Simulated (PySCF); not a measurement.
Compound: C₇H₁₀OSi.
Geometry (PBE0-D3(BJ)/def2-SVP, Å), atoms numbered from 1 in this order:
```xyz
19
C7H10OSi angstrom
C      4.4922    1.5298    0.0150
C      3.8034    0.5455   -0.1797
Si     2.7607   -0.9383   -0.4510
O      1.1492   -0.5297   -0.2833
C      0.6014    0.2140    0.7125
C     -0.7038    0.1880    0.9951
C     -1.7211   -0.6448    0.2750
C     -2.7285    0.1969   -0.4527
C     -4.0411    0.2012   -0.2178
H      5.1041    2.3988    0.1840
H      2.9127   -1.4378   -1.8388
H      3.1512   -1.9759    0.5444
H      1.2957    0.8618    1.2628
H     -1.0522    0.8504    1.7925
H     -1.1952   -1.2959   -0.4423
H     -2.2461   -1.3020    0.9899
H     -2.3187    0.8632   -1.2223
H     -4.4853   -0.4444    0.5475
H     -4.7219    0.8444   -0.7816
```

Method: PBE0-D3(BJ)/def2-SVP geometry optimisation, gas phase (PySCF 2.14.0).

Masses are those of the commonest isotopes; rigid-rotor values at the optimised geometry. The values belong to one conformer with, in the numbering `[CH:1]#[C:2][SiH2:3][O:4]/[CH:5]=[CH:6]\[CH2:7][CH:8]=[CH2:9]`, C2–Si3–O4–C5 -46°, Si3–O4–C5–C6 -161°, C5–C6–C7–C8 -115°, C6–C7–C8–C9 -119°.

(1) Give the principal moments of inertia and the rotational constants in cm⁻¹.

(2) What kind of rotor is it?

(3) What does the inertial defect say?

(4) Give the other two planar moments, Paa and Pbb, and the rms extents of the mass along the axes.

(5) Which lines would a microwave search look for?

## Answers

(1) Ia = 125.09, Ib = 1063.79, Ic = 1118.73 u·Å²; 505379 MHz·u·Å²/I gives 4040, 475.1 and 451.7 MHz, that is A = 0.13477, B = 0.01585, C = 0.01507 cm⁻¹.

(2) A near-prolate asymmetric top. Ray's parameter κ = (2B − A − C)/(A − C) = -0.987; −1 is the prolate and +1 the oblate limit.

(3) Not planar: Δ = Ic − Ia − Ib = -70.14 u·Å². For a rigid frame Δ = −2 Σ m c², so Σ m c² = 35.07 u·Å² lies off the ab plane: 11.61 from hydrogen and 23.46 from heavier atoms. The atom farthest from that plane is 1.55 Å away.

(4) Paa = Σ m a² = (Ib + Ic − Ia)/2 = 1028.72 and Pbb = Σ m b² = (Ia + Ic − Ib)/2 = 90.02 u·Å². With the mass M = 138.05 u, the rms extents √(P/M) along a, b and c are 2.73, 0.81, 0.50 Å.

(5) The dipole components are |μa| = 1.64 D, |μb| = 0.74 D, |μc| = 0.35 D. Intensities carry the squares of the components, which stand as 1.00 : 0.20 : 0.04 (a : b : c). Some lines, for components of 0.1 D or more:

| type | branch | J(Ka,Kc) | MHz | lower level (cm⁻¹) |
| --- | --- | --- | --- | --- |
| a | R | 1(0,1) ← 0(0,0) | 927 | 0.000 |
| a | R | 2(1,2) ← 1(1,1) | 1830 | 0.150 |
| a | R | 2(0,2) ← 1(0,1) | 1854 | 0.031 |
| a | R | 2(1,1) ← 1(1,0) | 1877 | 0.151 |
| c | Q | 2(1,2) ← 2(0,2) | 3542 | 0.093 |
| c | Q | 1(1,1) ← 1(0,1) | 3565 | 0.031 |
| b | Q | 1(1,0) ← 1(0,1) | 3589 | 0.031 |
| b | Q | 2(1,1) ← 2(0,2) | 3612 | 0.093 |
| b | R | 1(1,1) ← 0(0,0) | 4492 | 0.000 |
| c | R | 1(1,0) ← 0(0,0) | 4515 | 0.000 |
| b | R | 2(1,2) ← 1(0,1) | 5396 | 0.031 |
| c | R | 2(1,1) ← 1(0,1) | 5466 | 0.031 |
| c | Q | 2(2,1) ← 2(1,1) | 10696 | 0.213 |
| b | Q | 2(2,0) ← 2(1,1) | 10696 | 0.213 |
| b | Q | 2(2,1) ← 2(1,2) | 10766 | 0.211 |
| b | R | 2(2,1) ← 1(1,0) | 12573 | 0.151 |
| c | R | 2(2,0) ← 1(1,0) | 12573 | 0.151 |
| c | R | 2(2,1) ← 1(1,1) | 12596 | 0.150 |
| b | R | 2(2,0) ← 1(1,1) | 12596 | 0.150 |

Stationary, but not proved a minimum. Constants of a rigid frame at the computed geometry: no zero-point averaging, no centrifugal distortion.

The PBE0-D3(BJ)/def2-SVP geometry optimisation behind this (19 atoms in its input) took 8 min on one thread of Arm Neoverse N1, with a peak memory of 0.76 GiB. The host was shared, so the time is rough.
